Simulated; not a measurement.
Ideal-gas functions of `[OH][Al]([Cl])[Br]` at 400 K and 1 bar, from a frequency run at PBE0-D4/def2-TZVP.

Molar mass 159.35 g/mol, point group Cs (symmetry number 1), electronic degeneracy 1, moments of inertia 117.919, 373.624, 491.543 u Å². Harmonic wavenumbers (cm⁻¹, unscaled): 127, 180, 219, 358, 361, 564, 657, 907, 3956.

Use S(trans) = R[1.5 ln M + 2.5 ln T − 1.1517]; rotational temperatures θ = 24.2544 K / I; S(rot) = R[ln(√π/σ · √(T³/θAθBθC)) + 1.5]; for each mode x = 1.438777 ν̃/T, S = R[x/(eˣ − 1) − ln(1 − e⁻ˣ)] and H = RT x/(eˣ − 1); 1 cm⁻¹ = 0.0119627 kJ/mol; R = 8.31446 J/(mol·K).

Task: By hand: the entropy, in J/(mol·K).

Result: Translation 178.2. Rotation: θ = 0.2057, 0.0649, 0.0493 K, giving 122.4. Vibration, mode by mode: 14.90, 12.07, 10.51, 6.76, 6.70, 3.73, 2.86, 1.40, 0.00, in all 58.9. Electronic 0.0. Sum 359.5 J/(mol·K).

Task: By hand: H − E and G − E in kJ/mol, counted from the electronic energy.

Result: Zero-point energy ½ × 7329 × 0.0119627 = 43.8; thermal vibration 12.7; translation, rotation and pV give 4 RT = 13.3. H − E = 69.8 kJ/mol, and G − E = 69.8 − 400 × 359.5/1000 = -74.0 kJ/mol.

Vibration gives 16 % of the entropy, 14.9 J/(mol·K) of it from the mode under 150 cm⁻¹: soft modes count most, and the harmonic formula is weakest for them. The sum counts one conformer and one mirror image; others add a mixing term.

Wall times of runs on this molecule (5 atoms): PBE0-D4/def2-TZVP relaxation, 52 s; PBE0-D4/def2-TZVP vibrational analysis, 2.7 min. They ran on 2 threads (processor not recorded). The program was a development build.
